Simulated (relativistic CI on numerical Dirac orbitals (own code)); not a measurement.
# Calculated levels, Cf III

Computed by Dirac-Coulomb-Breit CI, orbitals from a KLI potential per configuration, a model potential for QED, valence Slater integrals scaled by 0.7 (own radial code, finite nucleus).

Configurations in the expansion (outside the closed core [Rn]): 5f10.

The lowest level is 5f10 5I_8, with 73 % of that term; Hund's rules for 5f10 give 5I with J = 8, in agreement.

```
No.  Configuration  Term   J  E (cm⁻¹)   %  Next component (%)  Landé g
  1           5f10    5I   8       0.0  73               23 3K    1.212
  2           5f10    3G   5    8692.5  43               27 5F    1.196
  3           5f10    5I   7    9092.8  87               11 3K    1.158
  4           5f10    3D   2   10444.1  28               25 3P    1.257
  5           5f10    5I   6   10970.2  43               37 3H    1.128
  6           5f10    3F   4   14379.3  32               31 5F    1.143
  7           5f10    3H   4   15416.6  21               20 5I    1.005
  8           5f10    3K   8   15779.3  35               22 5I    1.095
  9           5f10    5I   5   15913.1  45               27 5F    1.075
 10           5f10    5G   6   17831.6  61               30 5I    1.235
 11           5f10    5S   2   18053.6  47               13 3P    1.548
 12           5f10    3G   4   18475.0  30               21 5G    1.125
 13           5f10    5F   3   19139.2  63               20 3D    1.236
 14           5f10    3D   1   19642.5  47               39 5F    0.437
 15           5f10    5G   5   20718.9  38               33 5F    1.256
 16           5f10    3L   9   20979.3  83               17 3M    1.094
 17           5f10    3F   2   21944.0  45               20 1D    0.850
 18           5f10    3K   7   22002.2  50               25 3I    1.033
 19           5f10    5I   4   23097.7  26               23 3F    1.091
 20           5f10    5G   3   23913.0  38               36 3F    1.043
 21           5f10    3H   6   24518.3  51               16 5I    1.122
 22           5f10    3M  10   24849.7  92                8 1N    1.091
 23           5f10    5G   5   26142.7  35               24 5I    1.076
 24           5f10    3K   6   26198.7  38               24 1I    0.992
 25           5f10    3F   3   27608.7  32               31 5D    1.262
 26           5f10    5F   2   28197.9  55               14 3P    1.168
 27           5f10    3P   0   28673.1  76               19 5D         
 28           5f10    1L   8   28883.9  45               33 3L    1.009
 29           5f10    3I   5   28905.8  30               27 3G    1.038
 30           5f10    1G   4   29606.9  41               16 5D    1.057
 31           5f10    3P   1   29942.3  68               24 5F    1.126
 32           5f10    3I   6   30205.6  45               20 1I    1.034
 33           5f10    3I   7   30214.6  41               32 1K    1.071
 34           5f10    3K   8   30391.7  32               32 3L    1.019
 35           5f10    3G   3   30427.5  37               21 3F    0.994
 36           5f10    1D   2   31165.0  26               25 5G    0.878
 37           5f10    3H   4   31365.7  30               18 1G    1.020
 38           5f10    3F   2   32817.3  30               21 5D    1.238
 39           5f10    5G   4   33080.2  60               17 3F    1.156
 40           5f10    1D   2   33245.3  32               23 5G    0.936
 41           5f10    3L   7   33337.0  44               29 3I    0.987
 42           5f10    3G   4   33622.5  22               20 5D    1.166
 43           5f10    3M   9   34050.7  83               17 3L    1.027
 44           5f10    5D   1   34478.8  67               16 3P    1.265
 45           5f10    3H   6   35145.8  44               37 3K    1.027
```

Energies count from the lowest computed level.

The mean weight of the leading LS term, summed over parents, in these 45 levels is 46 %, and that of the leading jj configuration (from the same eigenvectors) 69 %, so jj coupling describes them better and the LS labels are nominal.

One configuration and one scale for all Slater integrals: terms of lower spin can come out thousands of cm⁻¹ low, and their order can be wrong.

LS names give the leading component of a level, which can be under half, so a name can repeat, a term be missing and a line seem to break the LS rules.

The run behind this took 0.48 s on one thread (processor not recorded).
